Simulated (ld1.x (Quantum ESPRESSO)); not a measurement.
Logarithmic derivatives: fermium, PAW

- Element: fermium (Fm)
- Generator: ld1.x (Quantum ESPRESSO) 7.5
- Type: PAW
- Functional: PBE
- Relativity: fully relativistic
- Frozen core: [Xe] 4f14 5d10 5f11
- Valence charge: 11
- Reference configuration: 6s2 6p6 6d1 7s1.75 7p0 (charge +0.25)
- Partial waves: 6s (bound): rcut 1.85, rcutus 2.00 bohr; 7s (bound): rcut 1.85, rcutus 2.00 bohr; 6p (bound): rcut 2.05, rcutus 2.40 bohr; 7p (bound, empty): rcut 2.05, rcutus 2.40 bohr; 6d (bound): rcut 3.70, rcutus 4.30 bohr; 6d channel at 4.65 Ry: rcut 3.70, rcutus 4.30 bohr
- Local potential: all-electron potential smoothed inside 3.00 bohr (lloc = -1)
- Core correction: a·sin(br)/r model core, default radius (ld1.x builds one for every PAW set, though the input has nlcc=.false.)
- Augmentation charge: PSQ, inside the norm-conserving radii

Open shells are filled in proportion to 2j + 1 (rel_dist='average').

The phase is arctan(r·u′/u) with u = r·R(r), unwrapped; energies in Ry, scanned from -7 to 5 Ry. A pole is an energy at which the radial function vanishes at the test radius. The pseudo phase is shifted by a multiple of π to meet the all-electron one at the reference energy, and phase errors are pseudo minus all-electron; the curves can meet again beyond the range given. Levels narrower than the energy grid can be missing from the lists of poles.

For each channel, where are the poles, and over which energies does the pseudopotential scatter like the atom?

```csv
channel,radius (bohr),reference energy (Ry),"poles, all-electron","poles, pseudo",unbroken range about the reference energy with phases within 0.05 rad,phase error 1 Ry above the reference energy (rad)
s,4.66,-0.46,"-0.19, 2.29","-0.19, 2.28",below 3.7,-0.001
p1/2,4.66,-0.21,"-3.05, 0.29, 2.92","-3.05, 0.29, 2.87",below 1.4,-0.001
p3/2,4.66,-0.14,"0.63, 3.51","0.63, 3.45",below 1.8,-0.000
d3/2,4.66,-0.25,"-0.14, 1.70, 4.86","-0.13, 2.43, 4.86",-0.3 to 0.0,+1.607
d5/2,4.66,-0.20,"-0.06, 1.80","-0.06, 1.94",below 0.4,+0.357
```

The ghost test of this file was not conclusive.

Phases in the p1/2 channel:

```json
{"E (Ry)": "-7.00", "all-electron": "1.488", "pseudo": "1.488"}
{"E (Ry)": "-6.74", "all-electron": "1.486", "pseudo": "1.486"}
{"E (Ry)": "-6.48", "all-electron": "1.484", "pseudo": "1.484"}
{"E (Ry)": "-6.22", "all-electron": "1.482", "pseudo": "1.482"}
{"E (Ry)": "-5.96", "all-electron": "1.480", "pseudo": "1.480"}
{"E (Ry)": "-5.70", "all-electron": "1.478", "pseudo": "1.478"}
{"E (Ry)": "-5.44", "all-electron": "1.476", "pseudo": "1.476"}
{"E (Ry)": "-5.18", "all-electron": "1.473", "pseudo": "1.473"}
{"E (Ry)": "-4.92", "all-electron": "1.471", "pseudo": "1.471"}
{"E (Ry)": "-4.66", "all-electron": "1.468", "pseudo": "1.468"}
{"E (Ry)": "-4.40", "all-electron": "1.464", "pseudo": "1.464"}
{"E (Ry)": "-4.14", "all-electron": "1.461", "pseudo": "1.461"}
{"E (Ry)": "-3.88", "all-electron": "1.457", "pseudo": "1.457"}
{"E (Ry)": "-3.62", "all-electron": "1.452", "pseudo": "1.452"}
{"E (Ry)": "-3.36", "all-electron": "1.447", "pseudo": "1.447"}
{"E (Ry)": "-3.10", "all-electron": "1.440", "pseudo": "1.440"}
{"E (Ry)": "-2.84", "all-electron": "-1.706", "pseudo": "-1.706"}
{"E (Ry)": "-2.58", "all-electron": "-1.714", "pseudo": "-1.714"}
{"E (Ry)": "-2.32", "all-electron": "-1.724", "pseudo": "-1.724"}
{"E (Ry)": "-2.06", "all-electron": "-1.735", "pseudo": "-1.735"}
{"E (Ry)": "-1.80", "all-electron": "-1.750", "pseudo": "-1.750"}
{"E (Ry)": "-1.54", "all-electron": "-1.769", "pseudo": "-1.769"}
{"E (Ry)": "-1.28", "all-electron": "-1.796", "pseudo": "-1.796"}
{"E (Ry)": "-1.02", "all-electron": "-1.839", "pseudo": "-1.839"}
{"E (Ry)": "-0.76", "all-electron": "-1.919", "pseudo": "-1.919"}
{"E (Ry)": "-0.50", "all-electron": "-2.141", "pseudo": "-2.141"}
{"E (Ry)": "-0.24", "all-electron": "-3.471", "pseudo": "-3.471"}
{"E (Ry)": "0.02", "all-electron": "-4.510", "pseudo": "-4.510"}
{"E (Ry)": "0.28", "all-electron": "-4.707", "pseudo": "-4.707"}
{"E (Ry)": "0.54", "all-electron": "-4.807", "pseudo": "-4.807"}
{"E (Ry)": "0.80", "all-electron": "-4.902", "pseudo": "-4.903"}
{"E (Ry)": "1.06", "all-electron": "-5.059", "pseudo": "-5.062"}
{"E (Ry)": "1.32", "all-electron": "-5.577", "pseudo": "-5.603"}
{"E (Ry)": "1.58", "all-electron": "-7.114", "pseudo": "-7.145"}
{"E (Ry)": "1.84", "all-electron": "-7.571", "pseudo": "-7.581"}
{"E (Ry)": "2.10", "all-electron": "-7.707", "pseudo": "-7.713"}
{"E (Ry)": "2.36", "all-electron": "-7.774", "pseudo": "-7.779"}
{"E (Ry)": "2.62", "all-electron": "-7.817", "pseudo": "-7.822"}
{"E (Ry)": "2.88", "all-electron": "-7.849", "pseudo": "-7.855"}
{"E (Ry)": "3.14", "all-electron": "-7.878", "pseudo": "-7.885"}
{"E (Ry)": "3.40", "all-electron": "-7.906", "pseudo": "-7.916"}
{"E (Ry)": "3.66", "all-electron": "-7.938", "pseudo": "-7.954"}
{"E (Ry)": "3.92", "all-electron": "-7.981", "pseudo": "-8.012"}
{"E (Ry)": "4.18", "all-electron": "-8.053", "pseudo": "-8.130"}
{"E (Ry)": "4.44", "all-electron": "-8.217", "pseudo": "-8.584"}
{"E (Ry)": "4.70", "all-electron": "-8.981", "pseudo": "-10.332"}
{"E (Ry)": "4.96", "all-electron": "-10.467", "pseudo": "-10.746"}
```

The calculation behind this took 4.2 s (wall time) on one thread (processor not recorded).
